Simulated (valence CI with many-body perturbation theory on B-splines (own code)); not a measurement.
# Cm LXXXII: electric-dipole lines

Level of theory: valence CI with perturbative core correlation (CI+MBPT): five valence electrons over a frozen Dirac-Fock core [Ne], radial functions for each j: 9 s, 9 p, 8 d, 6 f, 3 g, 1 h, with the one-electron correlation potential Σ1 (screened to all orders), the two-electron term Σ2, the three-electron term Σ3, Breit, model QED; selected single and double excitations, second order for the rest (own B-spline code, finite nucleus).

The last digits are not significant, and no measured levels were compared; by estimate large intervals hold to a few tenths of a per cent, small ones and those within an open d or f shell to about a per cent. Among the levels kept, up to 620 cm⁻¹ of a level comes from second order outside the variational space, and about a tenth of that is noise between levels of different J, which matters for small intervals.

Lines 1 to 50 of 219 in falling wavelength, among levels below 168.85 Ry, chosen from the strongest by gf and those to the six lowest levels. Wavelengths and rates use the calculated energies. Electric multipoles are in the length gauge, E1 and E2 with the static RPA response of the core. Weak lines are less certain than strong ones. Lines between different terms over intervals too small for the method are left out, as are lines whose strength nearly cancels. The highest levels of a list are the least certain.

Levels are named by their leading jj configuration (3d3/2^4 stands for four electrons in 3d with j = 3/2), which in mixed levels can hold well under half, so a name can repeat and another be missing. Letters in brackets count levels of one name in rising energy.

| λ vac (Å) | Upper | Lower | A (s⁻¹) | S (a.u.) with core polarisation | S without |
| --- | --- | --- | --- | --- | --- |
| 66.85 | (3s 3p1/2^2 3p3/2 3d3/2) J=5/2 [a] | (3s^2 3p1/2 3p3/2 3d3/2) J=3/2 [c] | 3.29e+09 | 2.91e-03 | 2.95e-03 |
| 60.89 | (3s 3p1/2^2 3d3/2^2) J=5/2 | (3s^2 3p1/2 3d3/2^2) J=3/2 | 1.25e+10 | 8.33e-03 | 8.43e-03 |
| 55.57 | (3s 3p1/2^2 3p3/2 3d3/2) J=3/2 [b] | (3s^2 3p1/2 3p3/2 3d3/2) J=3/2 [c] | 7.60e+09 | 2.57e-03 | 2.60e-03 |
| 54.70 | (3s 3p1/2^2 3p3/2 3d3/2) J=7/2 | (3s^2 3p1/2 3p3/2 3d3/2) J=5/2 [b] | 1.82e+10 | 1.18e-02 | 1.19e-02 |
| 51.28 | (3s 3p1/2^2 3d3/2^2) J=1/2 | (3s^2 3p1/2 3d3/2^2) J=1/2 | 4.49e+10 | 5.98e-03 | 6.06e-03 |
| 50.06 | (3s 3p1/2^2 3p3/2 3d3/2) J=1/2 [b] | (3s^2 3p1/2 3p3/2 3d3/2) J=1/2 [b] | 1.88e+10 | 2.33e-03 | 2.36e-03 |
| 49.00 | (3s 3p1/2^2 3d3/2^2) J=3/2 | (3s 3p1/2^2 3p3/2 3d3/2) J=5/2 [b] | 1.03e+10 | 2.39e-03 | 2.42e-03 |
| 48.95 | (3s 3p1/2^2 3p3/2 3d5/2) J=7/2 [a] | (3s^2 3p1/2 3p3/2 3d5/2) J=7/2 [b] | 1.61e+10 | 7.43e-03 | 7.53e-03 |
| 48.90 | (3s 3p1/2^2 3p3/2 3d5/2) J=9/2 | (3s^2 3p1/2 3p3/2 3d5/2) J=9/2 | 2.49e+10 | 1.44e-02 | 1.45e-02 |
| 48.41 | (3s 3p1/2^2 3p3/2 3d3/2) J=5/2 [a] | (3s^2 3p1/2 3p3/2 3d3/2) J=7/2 | 4.90e+09 | 1.64e-03 | 1.67e-03 |
| 48.40 | (3s 3p1/2^2 3p3/2^2) J=5/2 | (3s^2 3p1/2 3p3/2^2) J=5/2 | 2.15e+10 | 7.22e-03 | 7.32e-03 |
| 47.95 | (3s 3p1/2^2 3p3/2 3d5/2) J=7/2 [a] | (3s^2 3p1/2 3p3/2 3d5/2) J=5/2 [b] | 2.47e+10 | 1.08e-02 | 1.09e-02 |
| 46.68 | (3s^2 3p1/2 3p3/2 3d3/2) J=3/2 [a] | (3s^2 3p1/2 3p3/2^2) J=1/2 | 1.68e+08 | 3.37e-05 | 3.41e-05 |
| 46.68 | (3s 3p1/2^2 3p3/2 3d3/2) J=5/2 [b] | (3s^2 3p1/2 3p3/2 3d3/2) J=3/2 [c] | 7.63e+09 | 2.30e-03 | 2.32e-03 |
| 46.66 | (3s 3p1/2^2 3p3/2 3d3/2) J=3/2 [a] | (3s^2 3p1/2 3p3/2 3d3/2) J=3/2 [b] | 1.23e+10 | 2.47e-03 | 2.50e-03 |
| 46.32 | (3s 3p1/2^2 3d3/2^2) J=5/2 | (3s 3p1/2^2 3p3/2 3d3/2) J=5/2 [b] | 2.91e+10 | 8.58e-03 | 8.68e-03 |
| 46.24 | (3s 3p1/2^2 3p3/2 3d3/2) J=3/2 [a] | (3s^2 3p1/2 3p3/2 3d3/2) J=1/2 [a] | 9.23e+09 | 1.80e-03 | 1.82e-03 |
| 45.90 | (3s 3p1/2^2 3p3/2 3d3/2) J=1/2 [a] | (3s^2 3p1/2 3p3/2 3d3/2) J=3/2 [b] | 2.86e+10 | 2.73e-03 | 2.76e-03 |
| 45.87 | (3s 3p1/2^2 3p3/2 3d5/2) J=9/2 | (3s^2 3p1/2 3p3/2 3d5/2) J=7/2 [a] | 5.50e+10 | 2.62e-02 | 2.65e-02 |
| 45.74 | (3s 3p1/2^2 3p3/2^2) J=5/2 | (3s^2 3p1/2 3p3/2^2) J=3/2 | 3.73e+10 | 1.06e-02 | 1.07e-02 |
| 45.70 | (3s 3p1/2^2 3p3/2 3d5/2) J=5/2 | (3s^2 3p1/2 3p3/2 3d5/2) J=5/2 [a] | 3.57e+10 | 1.01e-02 | 1.02e-02 |
| 45.57 | (3s 3p1/2^2 3p3/2 3d3/2) J=7/2 | (3s^2 3p1/2 3p3/2 3d3/2) J=7/2 | 3.57e+10 | 1.33e-02 | 1.35e-02 |
| 45.56 | (3s 3p1/2^2 3p3/2 3d3/2) J=5/2 [a] | (3s^2 3p1/2 3p3/2 3d3/2) J=5/2 [a] | 3.45e+10 | 9.67e-03 | 9.79e-03 |
| 45.49 | (3s 3p1/2^2 3p3/2 3d5/2) J=7/2 [b] | (3s^2 3p1/2 3p3/2 3d5/2) J=7/2 [b] | 7.57e+09 | 2.81e-03 | 2.85e-03 |
| 45.49 | (3s 3p1/2^2 3p3/2 3d3/2) J=1/2 [a] | (3s^2 3p1/2 3p3/2 3d3/2) J=1/2 [a] | 2.57e+10 | 2.39e-03 | 2.42e-03 |
| 45.17 | (3s 3p1/2^2 3p3/2 3d3/2) J=3/2 [a] | (3s^2 3p1/2 3p3/2 3d3/2) J=5/2 [a] | 2.93e+10 | 5.34e-03 | 5.41e-03 |
| 45.03 | (3s 3p1/2^2 3p3/2^2) J=1/2 | (3s^2 3p1/2 3p3/2^2) J=1/2 | 5.90e+10 | 5.32e-03 | 5.39e-03 |
| 44.91 | (3s 3p1/2^2 3p3/2 3d5/2) J=5/2 | (3s^2 3p1/2 3p3/2 3d5/2) J=3/2 [a] | 5.09e+10 | 1.37e-02 | 1.38e-02 |
| 44.64 | (3s 3p1/2^2 3p3/2 3d5/2) J=7/2 [b] | (3s^2 3p1/2 3p3/2 3d5/2) J=5/2 [b] | 1.94e+10 | 6.80e-03 | 6.88e-03 |
| 44.58 | (3s 3p1/2^2 3p3/2 3d5/2) J=1/2 | (3s^2 3p1/2 3p3/2 3d5/2) J=3/2 [b] | 6.36e+10 | 5.57e-03 | 5.64e-03 |
| 44.46 | (3s 3p1/2^2 3p3/2 3d5/2) J=3/2 [b] | (3s^2 3p1/2 3p3/2 3d5/2) J=1/2 | 4.33e+10 | 7.52e-03 | 7.61e-03 |
| 43.86 | (3s 3p1/2^2 3p3/2 3d5/2) J=3/2 [b] | (3s^2 3p1/2 3p3/2 3d5/2) J=3/2 [b] | 5.71e+10 | 9.52e-03 | 9.63e-03 |
| 43.78 | (3s 3p1/2^2 3p3/2 3d3/2) J=1/2 [a] | (3s 3p1/2^2 3p3/2^2) J=1/2 | 2.86e+10 | 2.37e-03 | 2.40e-03 |
| 43.36 | (3s^2 3p1/2 3p3/2 3d3/2) J=1/2 [a] | (3s^2 3p1/2 3p3/2^2) J=1/2 | 2.54e+10 | 2.04e-03 | 2.06e-03 |
| 43.34 | (3s 3p1/2^2 3p3/2 3d3/2) J=5/2 [a] | (3s^2 3p1/2 3p3/2 3d3/2) J=3/2 [a] | 2.99e+10 | 7.21e-03 | 7.30e-03 |
| 43.26 | (3s 3p1/2^2 3p3/2 3d5/2) J=3/2 [a] | (3s^2 3p1/2 3p3/2 3d5/2) J=5/2 [a] | 6.43e+10 | 1.03e-02 | 1.04e-02 |
| 43.09 | (3s^2 3p1/2 3p3/2 3d3/2) J=3/2 [a] | (3s^2 3p1/2 3p3/2^2) J=5/2 | 4.18e+10 | 6.60e-03 | 6.69e-03 |
| 43.04 | (3s 3p1/2^2 3p3/2 3d5/2) J=7/2 [a] | (3s^2 3p1/2 3p3/2 3d5/2) J=9/2 | 1.91e+10 | 6.01e-03 | 6.08e-03 |
| 43.04 | (3s 3p1/2^2 3p3/2 3d3/2) J=7/2 | (3s^2 3p1/2 3p3/2 3d3/2) J=5/2 [a] | 1.01e+10 | 3.18e-03 | 3.22e-03 |
| 42.99 | (3s^2 3p1/2 3p3/2 3d3/2) J=3/2 [b] | (3s^2 3p1/2 3p3/2^2) J=1/2 | 6.22e+09 | 9.76e-04 | 9.86e-04 |
| 42.98 | (3s 3p1/2^2 3p3/2 3d3/2) J=3/2 [a] | (3s^2 3p1/2 3p3/2 3d3/2) J=3/2 [a] | 2.11e+10 | 3.31e-03 | 3.35e-03 |
| 42.97 | (3s^2 3p1/2 3d3/2 3d5/2) J=5/2 [a] | (3s^2 3p1/2 3p3/2 3d5/2) J=7/2 [b] | 3.84e+10 | 9.02e-03 | 9.14e-03 |
| 42.83 | (3s 3p1/2^2 3d3/2^2) J=3/2 | (3s^2 3p1/2 3d3/2^2) J=5/2 | 8.98e+10 | 1.39e-02 | 1.41e-02 |
| 42.63 | (3s 3p1/2^2 3p3/2 3d3/2) J=5/2 [b] | (3s^2 3p1/2 3p3/2 3d3/2) J=5/2 [b] | 3.00e+10 | 6.89e-03 | 6.97e-03 |
| 42.55 | (3s 3p1/2^2 3p3/2 3d5/2) J=3/2 [a] | (3s^2 3p1/2 3p3/2 3d5/2) J=3/2 [a] | 1.82e+10 | 2.77e-03 | 2.80e-03 |
| 42.32 | (3s^2 3p1/2 3d3/2 3d5/2) J=7/2 [a] | (3s^2 3p1/2 3p3/2 3d5/2) J=7/2 [b] | 1.44e+10 | 4.32e-03 | 4.36e-03 |
| 42.21 | (3s^2 3p1/2 3d3/2 3d5/2) J=5/2 [a] | (3s^2 3p1/2 3p3/2 3d5/2) J=5/2 [b] | 3.07e+10 | 6.84e-03 | 6.92e-03 |
| 41.58 | (3s^2 3p1/2 3d3/2 3d5/2) J=7/2 [a] | (3s^2 3p1/2 3p3/2 3d5/2) J=5/2 [b] | 8.61e+09 | 2.44e-03 | 2.47e-03 |
| 41.35 | (3s^2 3p1/2 3d3/2^2) J=5/2 | (3s^2 3p1/2 3p3/2 3d3/2) J=7/2 | 8.01e+10 | 1.68e-02 | 1.70e-02 |
| 41.21 | (3s^2 3p1/2 3d3/2 3d5/2) J=5/2 [b] | (3s^2 3p1/2 3p3/2 3d5/2) J=7/2 [b] | 5.06e+10 | 1.05e-02 | 1.06e-02 |

Run time: the calculation behind this took 5 min of wall time on one thread of Intel Xeon Platinum 8259CL (Skylake/Cascade Lake). The host was shared with other jobs.
